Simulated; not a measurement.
Values are calculated unless marked as measured or tabulated.
At+, 84 electrons, occupied as [Hg] 6p4.

Code: a radial shooting solver on a logarithmic mesh with Libxc functionals. Model: Dirac Kohn-Sham, PBEsol, spin-unpolarised, spherical densities, finite nucleus; open shells are shared between the two j in proportion to 2j + 1; Fermi nuclear charge, rms radius 5.5391 fm.

Energy parts (eV):
part                       energy
total                  -623499.16
kinetic                 734988.79
electron-nucleus      -1584914.18
Hartree                 237563.31
exchange-correlation    -11137.08

Orbitals (lengths in bohr, moments of r in powers of bohr; r(90%) holds 90 % of the orbital's charge):
orbital     occ.  eigenvalue (eV)  r(90%)      <r^2>       <r^4>  small-component weight
1s1/2          2        -95648.30  0.0281  0.0003256   2.960e-07                1.06e-01
2s1/2          2        -17332.85   0.100   0.004858  0.00004173                2.46e-02
2p1/2          2        -16679.38  0.0872   0.003396  0.00002436                2.47e-02
2p3/2          4        -14081.07  0.0995   0.004572  0.00004103                2.15e-02
3s1/2          2        -4234.957   0.244    0.03144    0.001498                8.34e-03
3p1/2          2        -3936.633   0.235    0.02845    0.001288                8.29e-03
3p3/2          4        -3350.968   0.259    0.03471    0.001887                7.35e-03
3d3/2          4        -2861.364   0.233    0.02633    0.001223                7.24e-03
3d5/2          6        -2738.150   0.240    0.02802    0.001369                7.00e-03
4s1/2          2        -1003.661   0.521     0.1491     0.03202                2.92e-03
4p1/2          2        -872.3938   0.527     0.1504     0.03335                2.83e-03
4p3/2          4        -726.0380   0.577     0.1804     0.04782                2.46e-03
4d3/2          4        -512.2905   0.595     0.1848     0.05343                2.26e-03
4d5/2          6        -484.9913   0.611     0.1949     0.05933                2.17e-03
4f5/2          6        -206.3542   0.653     0.2045     0.07890                1.81e-03
4f7/2          8        -199.8587   0.662     0.2102     0.08335                1.78e-03
5s1/2          2        -194.5801    1.12     0.6977      0.6933                8.37e-04
5p1/2          2        -147.5700    1.20     0.7838      0.8964                7.48e-04
5p3/2          4        -117.6677    1.32     0.9537       1.333                6.31e-04
5d3/2          4         -50.6920    1.63      1.392       3.119                4.43e-04
5d5/2          6         -46.7612    1.69      1.488       3.583                4.17e-04
6s1/2          2         -27.7793    2.77      4.157       25.70                1.56e-04
6p1/2    1.33333         -16.9860    3.32      5.816       52.54                1.10e-04
6p3/2    2.66667         -13.5999    3.75      7.420       85.79                8.54e-05

The highest occupied level is 6p3/2 at -13.600 eV. For comparison, the ionisation energy in NIST's Atomic Spectra Database is 17.88 eV (semi-empirical). In exact Kohn-Sham theory the highest level is minus the ionisation energy, but local and semilocal functionals leave it too shallow, through self-interaction and a potential that decays too fast; potentials with the right tail come closer.

Beside tabulated values, note that spin-unpolarised runs miss the spin-polarisation part of the exchange energy of open shells.

Time and hardware: the run behind this took 0.15 s of wall time on one thread (processor not recorded).
